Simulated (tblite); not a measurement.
Species: C7H6FNSi.
Atom-mapped SMILES: `[N:1]#[C:2][SiH2:3]/[CH:4]=[C:5]1[CH:6]=[CH:7][C:8]\1=[CH:9]/[F:10]` (hydrogens: H11, H12 on Si3; H13 on C4; H14 on C6; H15 on C7; H16 on C9)

A start from a force field or distance geometry was refined with GFN2-xTB geometry optimisation, gas phase (tblite 0.8.0). Values at the start:

```csv
coordinate,start
N1≡C2,1.175 Å
C2–Si3,1.861 Å
Si3–C4,1.845 Å
Si3–H11,1.486 Å
C4=C5,1.348 Å
C4–H13,1.067 Å
C5–C6,1.429 Å
C5–C8,1.420 Å
C6=C7,1.348 Å
C6–H14,1.093 Å
C7–C8,1.428 Å
C7–H15,1.089 Å
C8=C9,1.325 Å
C9–F10,1.355 Å
C9–H16,1.073 Å
C2–Si3–C4,113.9°
C4–C5–C8,134.1°
C5–C6–C7,91.5°
C5–C8–C7,88.7°
C5–C8–C9,136.8°
C6–C5–C8,88.4°
C6–C7–C8,91.4°
C7–C8–C9,134.5°
C2–Si3–C4–C5,-42°
C6–C7–C8–C9,179°
C7–C8–C9–F10,1°
```

Q: How do these coordinates change at the GFN2-xTB level?

A: 
| coordinate | GFN2-xTB (Å or °) | change |
| --- | --- | --- |
| C5–C8 | 1.496 | +0.076 |
| C7–C8 | 1.471 | +0.043 |
| C5–C6 | 1.471 | +0.042 |
| Si3–C4 | 1.877 | +0.032 |
| N1≡C2 | 1.146 | -0.029 |
| C6–H14 | 1.072 | -0.021 |
| C4=C5 | 1.329 | -0.019 |
| Si3–H11 | 1.467 | -0.019 |
| C4–H13 | 1.084 | +0.017 |
| C7–H15 | 1.073 | -0.016 |
| C9–F10 | 1.346 | -0.009 |
| C2–Si3 | 1.869 | +0.008 |
| C9–H16 | 1.080 | +0.007 |
| C6=C7 | 1.353 | +0.005 |
| C8=C9 | 1.321 | -0.004 |
| C2–Si3–C4 | 109.5 | -4.4 |
| C7–C8–C9 | 138.1 | +3.6 |
| C5–C8–C9 | 134.8 | -2.0 |
| C5–C8–C7 | 87.2 | -1.5 |
| C6–C7–C8 | 92.9 | +1.5 |
| C5–C6–C7 | 92.7 | +1.2 |
| C6–C5–C8 | 87.3 | -1.1 |
| C4–C5–C8 | 135.2 | +1.1 |
| C2–Si3–C4–C5 | -11 | +31 |
| C6–C7–C8–C9 | -179 | +2 |
| C7–C8–C9–F10 | -1 | -2 |

The energy falls by 0.356 eV over 131 L-BFGS steps, the largest force on an atom goes from 3.84 to 0.010 eV/Å, and the atoms move by 0.412 Å rms after alignment. The bond that changes most is C5–C8 (both ends fully substituted alkene carbon), which lengthens by 0.076 Å. Bonds longer at the end by more than 0.005 Å: 8 of 16; shorter: 7. Among the dihedrals that turn most is H12–Si3–C4–H13, from 15° to 53°. Rotational constants go from 2810, 507.3, 450.7 to 2767, 533.2, 451.0 MHz.

The run took 1.7 s on one thread, Arm Neoverse N1 (aarch64), shared host.

Its lowest GFN2-xTB frequency is 10 cm⁻¹, too small to tell a flat minimum from a shallow saddle. The numbers are those of one conformer. 2 starts were optimised and ended at 0.00 and 0.51 kcal/mol (GFN2-xTB); the lowest of these is shown.

These are computed values.
